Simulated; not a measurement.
Consider the redistribution: `[F][Zr]([F])([Cl])[Cl]` + `C#[C][SnH]([Cl])[Cl]` → `C#[C][Zr]([F])([Cl])[Cl]` + `[F][SnH]([Cl])[Cl]`.

Gas-phase electronic energies from the program, PBE0-D4/def2-TZVP geometries. CCSD(T)/CBS is the MP2 limit (def2-TZVPP, def2-QZVPP) plus CCSD(T) − MP2 in def2-TZVPP, frozen cores. Functionals use def2-TZVPP. Elements past krypton have def2 core potentials. For Sn, Zr outer-core shells are correlated without core-valence functions, which leaves a few kJ/mol of doubt a bond.

`[F][Zr]([F])([Cl])[Cl]`:

```xyz
5

F    -0.799    1.157    1.334
Zr    0.028    0.015    0.088
F     1.522   -0.788    0.905
Cl   -1.477   -1.638   -0.569
Cl    0.726    1.255   -1.757
```

`C#[C][SnH]([Cl])[Cl]`:

```xyz
7

C    -0.555   -0.967    1.889
C    -0.292   -0.463    0.827
Sn    0.139    0.384   -0.998
Cl    0.022    2.678   -0.762
Cl    2.332   -0.121   -1.515
H    -0.785   -1.412    2.832
H    -0.862   -0.099   -2.273
```

`C#[C][Zr]([F])([Cl])[Cl]`:

Cartesian coordinates in Å:
```
C -2.172 0.232 -0.518
C -0.995 0.087 -0.255
Zr 1.097 -0.181 0.206
F 1.751 -1.616 -0.818
Cl 1.297 -0.658 2.474
Cl 2.230 1.776 -0.340
H -3.207 0.360 -0.749
```

`[F][SnH]([Cl])[Cl]`:

Z-matrix (Å, degrees):
```
Sn
F 1 1.901
Cl 1 2.292 2 105.5
Cl 1 2.292 2 105.5 3 -115.0
H 1 1.689 2 109.2 3 122.5
```

```json
{"level": "PBE-D4", "ΔE (eV)": "1.10"}
{"level": "revPBE-D4", "ΔE (eV)": "1.09"}
{"level": "PBE", "ΔE (eV)": "1.10"}
{"level": "PBE0", "ΔE (eV)": "1.15"}
{"level": "RPA@PBE/def2-TZVPP", "ΔE (eV)": "1.14"}
{"level": "HF/def2-SVP", "ΔE (eV)": "1.28"}
{"level": "CCSD/def2-TZVPP", "ΔE (eV)": "1.20"}
{"level": "HF/def2-QZVPP", "ΔE (eV)": "1.13"}
```

**Question.** What does CCSD(T)/CBS give? (An estimate is asked.)

**Answer.** The program gave: +1.14 eV. The listed levels differ from it by -0.04, -0.05, -0.04, 0.01, 0.00, 0.14, 0.06, -0.01 eV.

Largest T1 diagnostic among the species: 0.017.

From PBE to PBE0 (25 % exact exchange), in def2-TZVPP and without D4, ΔE moves by +0.05 eV. Leaving LDA and LC-ωPBE aside and taking each functional with its dispersion term where it has one, the values, not all of them listed here, spread over 0.17 eV, from B97M-V to ωB97X-V. LDA lies +0.08 eV from PBE without D4.

CCSD(T)/CBS has its own doubt, a few kJ/mol and more with outer-core shells, so smaller differences from it don't rank the levels.

Wall times of runs on species here (5 to 7 atoms): revPBE-D4/def2-TZVPP single point (4 runs), 1.6 to 2.8 s each on 2 to 4 threads; LC-wPBE/def2-TZVPP single point (2 runs), 2.7 to 3.6 s each on 4 threads; PBE0-D4/def2-TZVPP single point (4 runs), 2.5 to 4.4 s each on 2 to 4 threads; B97M-V/def2-TZVPP single point (4 runs), 6.5 to 12 s each on 2 to 4 threads; PBE0-D4/def2-TZVP relaxation (4 runs), 14 to 38 s each on 2 to 4 threads; CCSD(T)/def2-TZVPP single point (4 runs), 20 s to 4.9 min each on 2 to 4 threads. They ran on Arm Neoverse V1 or Arm Neoverse V2 (where recorded). Some hosts were shared, so the times are rough. The program was a development build.
